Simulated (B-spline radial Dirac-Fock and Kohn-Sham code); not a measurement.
## EELS cross sections of the Db N5 edge

System: atomic dubnium in the configuration 1s2 2s2 2p6 3s2 3p6 3d10 4s2 4p6 4d10 4f14 5s2 5p6 5d10 5f14 6s2 6p6 6d3 7s2 (predicted ground configuration). Model: the first Born approximation with generalised oscillator strengths from a Dirac-Hartree-Slater potential (longitudinal and transverse terms; continuum final states only, so no white lines or fine structure). Program: a B-spline atomic structure program. The edge is taken at 1193.3 eV (orbital energy of the model).

Edge shape dσ/dE in barn per eV:

```csv
E − edge (eV),"80 kV, 10 mrad","120 kV, 5 mrad","200 kV, 20 mrad"
1,0.377,0.176,0.849
3,0.428,0.201,0.946
6,0.572,0.271,1.21
10,0.877,0.420,1.78
15,1.28,0.617,2.54
20,1.55,0.746,3.05
30,1.77,0.857,3.50
40,1.89,0.909,3.73
50,1.95,0.937,3.89
65,1.96,0.939,3.99
80,1.94,0.920,4.06
100,1.91,0.895,4.18
125,1.86,0.861,4.26
150,1.77,0.815,4.17
200,1.58,0.723,3.85
250,1.41,0.638,3.51
300,1.25,0.564,3.20
```

For the first setting the maximum lies 65 eV above the edge, a delayed edge: the centrifugal barrier keeps slow electrons of high angular momentum away from the core. The intensity 300 eV above the edge is 64 % of the maximum.

Values without a named source are computed, but for edge energies of neutral atoms, which are taken from tables.
